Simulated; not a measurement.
**Reading a saddle point**

A first-order saddle point of C3H8BF, closed shell, PBE0-D4/def2-TZVP, with one imaginary mode of 1041i cm⁻¹:

```json
{"atom": "B1", "x (Å)": "-0.8598", "y (Å)": "0.6084", "z (Å)": "0.4234"}
{"atom": "C2", "x (Å)": "0.7331", "y (Å)": "-0.1354", "z (Å)": "0.2064"}
{"atom": "C3", "x (Å)": "0.7481", "y (Å)": "-1.6207", "z (Å)": "-0.1043"}
{"atom": "C4", "x (Å)": "-1.0913", "y (Å)": "1.8524", "z (Å)": "-0.2544"}
{"atom": "H5", "x (Å)": "-0.2346", "y (Å)": "0.3509", "z (Å)": "-0.6715"}
{"atom": "F6", "x (Å)": "-1.6490", "y (Å)": "-0.2324", "z (Å)": "1.1157"}
{"atom": "H7", "x (Å)": "1.4845", "y (Å)": "0.4287", "z (Å)": "-0.3518"}
{"atom": "H8", "x (Å)": "0.9579", "y (Å)": "0.0436", "z (Å)": "1.2639"}
{"atom": "H9", "x (Å)": "1.7162", "y (Å)": "-2.0585", "z (Å)": "0.1456"}
{"atom": "H10", "x (Å)": "0.5594", "y (Å)": "-1.8107", "z (Å)": "-1.1637"}
{"atom": "H11", "x (Å)": "-0.0173", "y (Å)": "-2.1427", "z (Å)": "0.4710"}
{"atom": "H12", "x (Å)": "-0.2910", "y (Å)": "2.3667", "z (Å)": "-0.7767"}
{"atom": "H13", "x (Å)": "-2.0560", "y (Å)": "2.3495", "z (Å)": "-0.3037"}
```

Basis: def2-TZVPP and def2-QZVPP; cores frozen in the correlated methods. Extrapolation: Hartree–Fock as exp(−7.88 √X), correlation as X^−2.97.

**Question.** Which contacts change along the imaginary mode, and what lies on either side? (A judgement: the text doesn't fix the answer.)

**Answer.** Computed: The step is C₃H₈BF ([CH3][CH2][B]([CH3])[F]) → CH₂BF ([CH2][B][F]) + C₂H₆ (CC), with the molecules in contact on both sides. Shortening one way: C2–H5; lengthening the same way: B1–C2, C4–H5.
| pair | one side (Å) | saddle (Å) | other side (Å) |
| --- | --- | --- | --- |
| C2–H5 | 3.48 | 1.39 | 1.09 |
| B1–C2 | 1.56 | 1.77 | 3.23 |
| C4–H5 | 1.10 | 1.78 | 3.19 |

**Question.** Which side is lower, and how far does the saddle lie above each? (Judge from chemistry; the value comes from the calculation.)

**Answer.** The calculation gives: The side with B1–C2, C4–H5 short is lower by 56.29 kcal/mol; the saddle lies 75.62 kcal/mol above it and 19.33 kcal/mol above the other (CCSD(T) at an estimated basis limit (MP2 extrapolated from triple and quadruple zeta, plus CCSD(T) − MP2 in triple zeta); electronic energies).

No T1 diagnostic of these runs exceeds 0.012.

Labels in which every atom is bracketed show which atoms are joined, not bond orders.

For scale, one of the runs: CCSD(T)/def2-TZVPP, 267 basis functions, launched by `dft run in.yaml --threads 8 --pin off --events-out ev --progress --plain --max-ram 19148MiB`. Hardware: 8 CPU threads of an Intel Xeon Platinum 8488C, shared host. Wall time 98 s; peak host memory 7.2 GiB.
